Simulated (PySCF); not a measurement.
**Ra(CH3)2: one run**

Ra(CH3)2 (singlet). PySCF 2.14.0, RKS CAM-B3LYP, Ra CRENBL with ECP78, C def2-SVP, H def2-SVP; non-relativistic Hamiltonian with scalar-relativistic core potentials where named; density fitting; no spin-orbit coupling. Purpose: singlet excitations, Tamm-Dancoff CAM-B3LYP.

```python
mol = gto.M(atom='''
Ra    -0.26915    -1.64360    -0.00070
C      0.02399     0.11794     2.09247
H     -0.79660     0.06536     2.84882
H      0.97210    -0.03085     2.66469
H      0.04685     1.17123     1.72737
C      0.01895     0.11417    -2.09644
H     -0.83500     0.82975    -2.17051
H      0.92820     0.74817    -1.96452
H      0.11206    -0.36416    -3.10121''',
    basis={'Ra': 'CRENBL', 'C': 'def2-SVP', 'H': 'def2-SVP'},
    ecp={'Ra': 'CRENBL'},
    charge=0, spin=0)
mf = dft.RKS(mol, xc='CAMB3LYP')
mf.grids.atom_grid = (50, 194)
mf = mf.density_fit()  # fitting sets: Ra AutoAux, C def2-universal-JKFIT, H def2-universal-JKFIT
mf.conv_tol = 1e-08; mf.max_cycle = 55
mf.kernel(dm0)  # dm0: converged density of the relaxed state
td = mf.TDA(); td.nstates = 8; td.kernel()
```

Run from Python with OMP_NUM_THREADS=2; the lines above give its settings. Where DIIS fails, smearing, a level shift and second-order steps follow.
It took 34 s on 2 threads of Arm Neoverse V1 (shared host), from an already converged density.

Where do the frontier levels lie, over both spins?

HOMO -5.80 eV, LUMO -0.96 eV. 

What are the Mulliken charges and spins?


```json
{"atom": "Ra1", "charge (e)": "1.131", "spin (e)": "0.000"}
{"atom": "C2", "charge (e)": "-0.595", "spin (e)": "0.000"}
{"atom": "H3", "charge (e)": "0.002", "spin (e)": "0.000"}
{"atom": "H4", "charge (e)": "0.003", "spin (e)": "0.000"}
{"atom": "H5", "charge (e)": "0.026", "spin (e)": "0.000"}
{"atom": "C6", "charge (e)": "-0.590", "spin (e)": "0.000"}
{"atom": "H7", "charge (e)": "0.010", "spin (e)": "0.000"}
{"atom": "H8", "charge (e)": "0.015", "spin (e)": "0.000"}
{"atom": "H9", "charge (e)": "-0.001", "spin (e)": "0.000"}
```

Which singlet excitations follow (Tamm-Dancoff, 8 states)?


```
state    eV  oscillator strength
    1  2.60               0.0460
    2  2.85               0.0948
    3  3.51               0.0001
    4  3.61               0.0068
    5  3.77               0.0724
    6  3.81               0.0004
    7  4.00               0.1696
    8  4.10               0.1113
```

The geometry was relaxed with PBE (Ra CRENBL with ECP78, C def2-SVP, H def2-SVP).
